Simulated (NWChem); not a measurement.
```json
[
 {"": "A", "SMILES": "F[Si](C)(F)Cl", "formula": "CH3ClF2Si", "geometry optimised at": "PBE-D3(BJ)/def2-SVP"},
 {"": "B", "SMILES": "C=[CH][InH][CH3]", "formula": "C3H7In", "geometry optimised at": "PBE0/def2-SVP"},
 {"": "C", "SMILES": "[NH2][Ti](=[O])[F]", "formula": "TiNH2OF", "geometry optimised at": "PBE-D3(BJ)/def2-SVP"},
 {"": "D", "SMILES": "[Sn]([F])([Cl])([F])[Cl]", "formula": "SnCl2F2", "geometry optimised at": "PBE-D3(BJ)/def2-SVP"}
]
```

Task: Rank by dipole moment, lowest first, as NWChem gives it at B3LYP/def2-SVP; def2 core potentials past Kr. Flexible species stand in one conformer each, which need not be the lowest.

Result: B (0.62 D), D (1.47 D), A (2.42 D), C (3.60 D)
